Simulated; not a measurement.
C10H8S2, SMILES C1=CC(=C2C=CSC=C2)C=CS1.

Coordinates come from a B3LYP-D3(BJ)/def2-SVP optimisation.

Two levels are set side by side: PBE/def2-SVPD and PBE0/def2-SVPD. Energy differences of separate SCF runs at the same geometry; the states with an electron removed or added have multiplicity 2 and 2. Differences are taken from unrounded values.

```tsv
quantity	PBE
vertical ionisation energy (eV)	6.11
vertical singlet–triplet gap (eV)	1.59
```

Q: These are the PBE values. What does PBE0 give? (Estimate from the structure and the level; the computed values follow.)

A: 
```tsv
quantity	PBE0	PBE minus PBE0
vertical ionisation energy (eV)	6.19	-0.08
vertical singlet–triplet gap (eV)	1.53	0.06
```
